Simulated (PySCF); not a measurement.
**Dipole response of Ac (actinium, neutral)**

[Rn] 6d1 7s2, 2D determinant. Computed with PySCF 2.14 in ANO-RCC-VTZP (9s8p6d4f2g1h, 120 functions), with the spin-free X2C one-electron Hamiltonian (Gaussian nucleus). Coupled (time-dependent) response in atomic units; α is the mean over directions. The basis has no added diffuse functions, which lowers α and C₆.

```csv
method,mean α (bohr³),"α xx, yy, zz",C₆ (like pair),S(−4)
UHF,342.7,"342.3, 342.3, 343.4",6305,181700
```

S(−4) is the Cauchy moment in α(ω) = α(0) + S(−4) ω² + …

Reference α: 203 ± 12 bohr³ (recommended; Schwerdtfeger and Nagle, table of static dipole polarizabilities (2023 update)).

Spin-orbit coupling is absent.

Hartree-Fock lies above the reference because it lacks correlation, which contracts the outer shell.

α(iu) at UHF:

```tsv
u (hartree)	α(iu) (bohr³)
0	342.7
0.0500	205.2
0.100	128.5
0.200	62.42
0.300	37.66
0.500	19.67
0.750	11.80
1.00	8.125
1.50	4.670
2.00	3.096
3.00	1.705
5.00	0.7723
```

A single London oscillator, α(iu) = α/(1 + u²/ω²), gives C₆ = (3/4) ω α². Matching the computed C₆ needs ω = 4 × 6305 / (3 × 342.7²) = 0.0716 hartree.

The components differ because the open shell of this determinant is not spherical; for a pure term their mean is the scalar polarisability.

⟨L²⟩ = 7.04 against 6 for a pure D term, so this real determinant mixes terms. Spin-orbit coupling, absent here, splits the open shell strongly. ⟨S²⟩ = 1.05 against 0.75 shows spin contamination.
